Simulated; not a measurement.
AlH2(NCS) (CH₂AlNS), relaxed as a singlet with RKS r2SCAN-D4/def2-TZVP, starting from the GFN2-xTB geometry. Force threshold 0.02 eV/Å.

Start:

```csv
atom,x (Å),y (Å),z (Å)
Al1,0.144,1.133,-0.625
H2,-1.089,1.816,-1.234
H3,1.540,1.753,-0.770
N4,-0.050,-0.413,0.255
C5,-0.185,-1.467,0.822
S6,-0.360,-2.822,1.551
```

Q: Estimate the energy that the relaxation releases and the steps that it takes.

A: 0.05 eV, in 4 steps; 6.5 s on 4 threads of Arm Neoverse V1 on a shared host. No frequencies were taken in this run, so the end may be a saddle point.

Q: Does the start keep its bonding?

A: By distances, no bond broke or formed. The bond that changes most is Al1–H3, from 1.53 to 1.57 Å (atoms count from 1).

Q: Predict the relaxed structure.

A: 
Cartesian coordinates in Å:
```
Al 0.145 1.139 -0.634
H -1.156 1.794 -1.228
H 1.600 1.726 -0.740
N -0.048 -0.399 0.241
C -0.182 -1.444 0.808
S -0.359 -2.815 1.552
```
Bond lengths: 1 × C–N 1.20 Å; 1 × Al–N 1.78 Å; 1 × C–S 1.57 Å; 2 × Al–H 1.57 Å.
